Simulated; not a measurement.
Values are calculated unless marked as measured or tabulated.
Cn I, 112 electrons, occupied as [Hg] 5f14 6p4 6d10 7s2 6f2 (a chosen configuration; the ground configuration is not known).

Code: a radial shooting solver on a logarithmic mesh with Libxc functionals. Model: scalar-relativistic Kohn-Sham, exchange-only B88, spin-polarised, spherical densities, finite nucleus; open shells are filled with parallel spins first (spin-orbit coupling, left out, can overturn this in heavy ions); Fermi nuclear charge, rms radius 6.07 fm (estimated from 0.836 A^(1/3) + 0.57 fm).

Energy parts (Ry):
total: -93798.6229
kinetic: 124136.9081
electron-nucleus: -249827.3981
Hartree: 33245.7965
exchange: -1353.9295

Orbitals (lengths in bohr, moments of r in powers of bohr; <r^-3> diverges for s and p1/2):
orbital  occ.  eigenvalue (Ry)      <r^4>    <r^-3>   <1/r>
1s up       1        -14125.28  6.222e-08         -   187.1
1s down     1        -14125.27  6.222e-08         -   187.1
2s up       1        -2876.405  7.571e-06         -   44.17
2s down     1        -2876.397  7.571e-06         -   44.17
2p up       3        -2161.880  9.211e-06    116200   31.38
2p down     3        -2161.869  9.211e-06    116200   31.38
3s up       1        -771.5718  0.0002699         -   15.73
3s down     1        -771.5635  0.0002699         -   15.73
3p up       3        -580.9585  0.0004014     30570   12.28
3p down     3        -580.9502  0.0004014     30570   12.28
3d up       5        -465.0872  0.0003245      2682   11.04
3d down     5        -465.0789  0.0003245      2682   11.04
4s up       1        -221.0477   0.005038         -   6.876
4s down     1        -221.0350   0.005038         -   6.876
4p up       3        -159.3786   0.008208      8872   5.581
4p down     3        -159.3657   0.008207      8872   5.581
4d up       5        -115.3023   0.010000     734.0   4.990
4d down     5        -115.2886   0.009998     734.0   4.990
4f up       7        -74.37381   0.009096     172.2   4.629
4f down     7        -74.36081   0.009094     172.2   4.629
5s up       1        -58.17870    0.07290         -   3.257
5s down     1        -58.15212    0.07289         -   3.256
5p up       3        -37.65949     0.1337      2534   2.659
5p down     3        -37.63515     0.1335      2534   2.659
5d up       5        -21.62810     0.2297     185.0   2.270
5d down     5        -21.59645     0.2284     185.2   2.271
6s up       1        -11.58167      1.249         -   1.485
6s down     1        -11.46163      1.246         -   1.489
5f up       7         -6.96750     0.5559     31.57   1.834
5f down     7         -6.91008     0.5487     31.77   1.839
6p up       3         -6.00671      3.088     521.9   1.150
6p down     1         -5.87123      3.142     520.4   1.148
6d up       5         -1.85583      12.74     24.37  0.8201
6d down     5         -1.76794      13.68     23.35  0.8069
7s up       1         -1.64873      40.69         -  0.5890
7s down     1         -1.62726      41.69         -  0.5835
7p up       0         -0.68123      181.0     56.78  0.4038
7p down     0         -0.67195      171.2     57.18  0.4042
7d up       0         -0.15867       4048    0.7842  0.1827
6f up       2         -0.03789      23850  0.009875  0.1120

The highest occupied level is 6f up at -0.515 eV. The configuration is held as typed, so some empty levels lie below it. Summed over all electrons, <r^2> = 308.2 bohr^2, which gives a Langevin (diamagnetic) susceptibility term of -244 x 10^-6 cm^3/mol.

The calculation behind this needed 0.62 s (wall time) on one thread (processor not recorded).
